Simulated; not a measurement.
**Worked example: the enthalpy of CH2Br2 + CHClF2 → CH2BrF + CHBrClF**

Species: CH2Br2 (dibromomethane) `BrCBr`, singlet; CHClF2 (difluorochloromethane) `FC(F)Cl`, singlet; CH2BrF (bromofluoromethane) `FCBr`, singlet; CHBrClF (bromochlorofluoromethane) `FC(Cl)Br`, singlet. The partners trade Br for F; both sit on C, so the bond types are kept.

Shapes, held fixed at every level: PBE0-D4/def2-TZVP. Programs: an electronic-structure code. The zero-point and thermal terms to 298 K, harmonic and unscaled (PBE0-D4/def2-TZVP), stand in the table.

At B2PLYP/def2-TZVPP; 1 Eh = 2625.50 kJ/mol:

```
species   energy (Eh)  H(298 K) − E (kJ/mol)  tabulated ΔfH (kJ/mol)
 CH2Br2  -5186.826964                   86.8                    +3.1
 CHClF2   -698.440083                   74.2                  -482.8
 CH2BrF  -2712.885178                   91.8                  -212.4
CHBrClF  -3172.367556                   69.2                  -231.8
```

Work out the reaction enthalpy at 298 K from the calculation and from the table of heats.


1. Electronic: (-2712.885178) + (-3172.367556) − [(-5186.826964) + (-698.440083)] = 0.014313 Eh = +37.6 kJ/mol.
2. Zero-point and thermal: (91.8) + (69.2) − [(86.8) + (74.2)] = 0.0 kJ/mol.
3. Computed ΔH = +37.6 kJ/mol.
4. From the heats of formation (Active Thermochemical Tables): (-212.4) + (-231.8) − [(3.1) + (-482.8)] = +35.5 kJ/mol.
5. Computed less tabulated: +2.1 kJ/mol. Tabulated heats carry uncertainties of their own.

Relativity is left out for Br. Outer-core shells of Br are correlated, in sets that cover them unevenly.

Time and hardware: 8 timed runs behind this (inputs of 5 atoms) needed 1.6 to 66 s of wall time each (median 8.8 s), on 2 to 4 threads of Arm Neoverse V1 (where recorded). Some hosts were shared with other jobs. The program was a development build.
